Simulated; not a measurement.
Basis sets compared for fac-Ir(salicylaldiminate)3 (C21H18IrN3O3). The state is a singlet with charge 0. Geometry PBE-D4/def2-SVP. The program on 4 threads of AMD EPYC 7R13 on a shared host and a share (37 GiB) of an NVIDIA H100 80GB HBM3; times are rough, and most runs start from earlier orbitals.

```
atom    x (Å)    y (Å)    z (Å)
  C1   2.4603   0.9666  -1.0431
  C2   3.0336   2.0237  -1.8218
  C3   4.4059   2.1874  -1.9337
  C4   5.3049   1.3082  -1.2749
  C5   4.7861   0.2768  -0.5093
  C6   3.3794   0.0677  -0.3667
  C7   2.9668  -1.0224   0.4635
  C8  -2.2522   0.2527  -1.7085
  C9  -3.4202   1.0467  -1.9486
 C10  -4.1924   0.8845  -3.0887
 C11  -3.8533  -0.0815  -4.0721
 C12  -2.7277  -0.8648  -3.8753
 C13  -1.9031  -0.7349  -2.7152
 C14  -0.7588  -1.5901  -2.6339
 C15  -0.4706   0.5302   2.7503
 C16  -0.3098   1.5288   3.7649
 C17  -0.8942   1.4005   5.0157
 C18  -1.6827   0.2664   5.3433
 C19  -1.8636  -0.7177   4.3851
 C20  -1.2792  -0.6297   3.0838
 C21  -1.5520  -1.7023   2.1767
Ir22   0.0811  -0.5229   0.0014
 N23   1.7315  -1.4056   0.7004
 N24   0.1052  -1.6545  -1.6449
 N25  -1.0906  -1.8322   0.9523
 O26   1.1617   0.8973  -0.9989
 O27  -1.5935   0.4808  -0.6098
 O28   0.1162   0.7425   1.6086
 H29   2.3283   2.7019  -2.3233
 H30   4.8016   3.0162  -2.5421
 H31   6.3917   1.4468  -1.3668
 H32   5.4659  -0.4142   0.0160
 H33   3.7760  -1.5971   0.9533
 H34   1.6378  -2.1914   1.3559
 H35  -3.6705   1.7954  -1.1833
 H36  -5.0811   1.5194  -3.2321
 H37  -4.4696  -0.2019  -4.9745
 H38  -2.4423  -1.6171  -4.6291
 H39  -0.5897  -2.2633  -3.4961
 H40   0.8841  -2.3091  -1.7893
 H41   0.2983   2.4054   3.4987
 H42  -0.7448   2.1950   5.7640
 H43  -2.1448   0.1739   6.3366
 H44  -2.4772  -1.6041   4.6159
 H45  -2.2212  -2.5005   2.5510
 H46  -1.4315  -2.6578   0.4441
```

In the def2 sets Ir takes a core potential; there is no spin–orbit coupling. Single mean-field runs in def2-SVP, def2-TZVP are fitted with def2-universal-jkfit. The restricted singlet is unstable towards broken spin symmetry in Hartree–Fock (as tested in another run); at PBE-D4/def2-SVP, PBE-D4/def2-TZVP, PBE0-D4/def2-SVP, PBE0-D4/def2-TZVP this wasn't settled. No other spin state of charge 0 was run. Another isomer (singlet) lies 0.09 eV lower at PBE0-D4/def2-TZVP; other spin states weren't run for this one.

Binding counts from free atoms (C triplet, Ir quartet, N quartet, O triplet, H doublet) in the same basis, without a counterpoise term.

```tsv
level	functions	energy (Eh)	HOMO (eV)	LUMO (eV)	binding per atom (eV)	wall time
PBE-D4/def2-SVP	500	-1303.3378	-4.45	-2.30	5.43	4.4 s
PBE0-D4/def2-SVP	500	-1303.3089	-5.45	-1.54	5.26	4.7 s
```

(1) Estimate the rows for PBE-D4/def2-TZVP (with forces), PBE0-D4/def2-TZVP.

## Answers

(1) 
```tsv
level	functions	energy (Eh)	HOMO (eV)	LUMO (eV)	binding per atom (eV)	wall time
PBE-D4/def2-TZVP (with forces)	985	-1304.6389	-4.51	-2.40	5.34	13 s
PBE0-D4/def2-TZVP	985	-1304.6034	-5.48	-1.61	5.18	14 s
```
